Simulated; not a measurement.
Correlation energies from several functionals, in hartree. Species: Ca+ [Ar] 4s1; Ra2+ [Rn]. Method: non-relativistic Kohn-Sham, PBE, spin-polarised, spherical densities, point nucleus; computed with a radial shooting solver on a logarithmic mesh with Libxc functionals. Every spin shell is full or empty, so the densities are truly spherical. Functionals are evaluated on that one density, not self-consistently.

\begin{tabular}{lrr}
functional & Ca+ & Ra2+ \\ \hline
PW92 & -1.5363 & -9.1254 \\
VWN5 & -1.5435 & -9.1615 \\
PZ & -1.5333 & -9.1364 \\
Chachiyo & -1.5099 & -9.0294 \\
PBE & -0.74949 & -5.3955 \\
LYP & -0.80439 & -4.7184 \\
P86 & -0.85628 & -6.0623 \\
AM05 & -1.3979 & -8.6126 \\
TPSS & -0.75220 & -5.3931 \\
revTPSS & -0.76897 & -5.4366 \\
SCAN & -0.74331 & -5.4160 \\
r2SCAN & -0.75062 & -5.4371 \\
B95 & -0.88750 & -6.7282 \\
Tao-Mo & -0.69433 & -5.2781 \\
\end{tabular}

Time and hardware: of two timed runs behind this, the shorter needed 0.16 s of wall time and the longer 0.35 s, on one thread (processor not recorded).
